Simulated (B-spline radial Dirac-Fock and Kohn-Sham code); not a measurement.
Magnetic form factor of the 5f shell of Lr¹⁰⁺

System: the Lr¹⁰⁺ ion in the configuration [Rn] 5f7.

Model: Dirac-Fock densities. Program: a radial finite-basis atomic code. ⟨j_K⟩ is the integral of the 5f radial density with the spherical Bessel function j_K(4πsr), s = sin θ/λ.

Hund's rules give S = 7/2, L = 0, J = 7/2 for 5f7, so g = 2.000, and the dipole approximation is F = ⟨j0⟩ + C₂⟨j2⟩ with C₂ = (2 − g)/g = 0.000.

```tsv
s (Å⁻¹)	⟨j0⟩	⟨j2⟩	⟨j4⟩	⟨j6⟩	F (dipole)
0	1.0000	0.0000	0.0000	0.0000	1.0000
0.05	0.9855	0.0058	0.0000	0.0000	0.9855
0.1	0.9431	0.0225	0.0002	0.0000	0.9431
0.15	0.8762	0.0482	0.0010	0.0000	0.8762
0.2	0.7900	0.0800	0.0029	0.0001	0.7900
0.25	0.6909	0.1145	0.0065	0.0002	0.6909
0.3	0.5852	0.1485	0.0121	0.0006	0.5852
0.35	0.4792	0.1788	0.0201	0.0014	0.4792
0.4	0.3781	0.2032	0.0302	0.0027	0.3781
0.45	0.2860	0.2203	0.0419	0.0048	0.2860
0.5	0.2055	0.2296	0.0548	0.0077	0.2055
0.6	0.0837	0.2256	0.0810	0.0162	0.0837
0.7	0.0121	0.1984	0.1030	0.0278	0.0121
0.8	-0.0200	0.1585	0.1170	0.0409	-0.0200
0.9	-0.0256	0.1156	0.1216	0.0538	-0.0256
1	-0.0167	0.0764	0.1176	0.0647	-0.0167
1.1	-0.0020	0.0446	0.1071	0.0724	-0.0020
1.2	0.0128	0.0213	0.0924	0.0764	0.0128
1.4	0.0329	-0.0023	0.0595	0.0741	0.0329
1.6	0.0379	-0.0053	0.0311	0.0621	0.0379
```

Radial moments of the shell: ⟨r²⟩ = 0.7945, ⟨r⁴⟩ = 1.005, ⟨r⁶⟩ = 1.884 in powers of bohr.

Values without a named source are computed, but for edge energies of neutral atoms, which are taken from tables.
